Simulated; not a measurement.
Values are calculated unless marked as measured or tabulated.
All-electron atom: O4+ in [He] 2s2. Level of theory: non-relativistic Kohn-Sham, r2SCAN, spin-polarised, spherical densities, point nucleus; meta-GGA in the generalised Kohn-Sham scheme (a radial shooting solver on a logarithmic mesh with Libxc functionals).

Unscreened Slater integrals over Kohn-Sham orbitals (hartree). They are taken over the spin-up orbitals. Empty in this configuration: 2p.

\begin{tabular}{lr}
integral & value \\ \hline
F0(2s,2s) & 0.96719 \\
F0(2s,1s) & 1.3512 \\
G0(2s,1s) & 0.11669 \\
F0(2s,2p) & 1.0023 \\
G1(2s,2p) & 0.60305 \\
F0(1s,1s) & 4.7505 \\
F0(1s,2p) & 1.4494 \\
G1(1s,2p) & 0.20513 \\
F0(2p,2p) & 1.0551 \\
F2(2p,2p) & 0.50059 \\
\end{tabular}

The calculation behind this took 0.09 s of wall time on one thread of Arm Neoverse N1. The host was shared, so the time is rough.
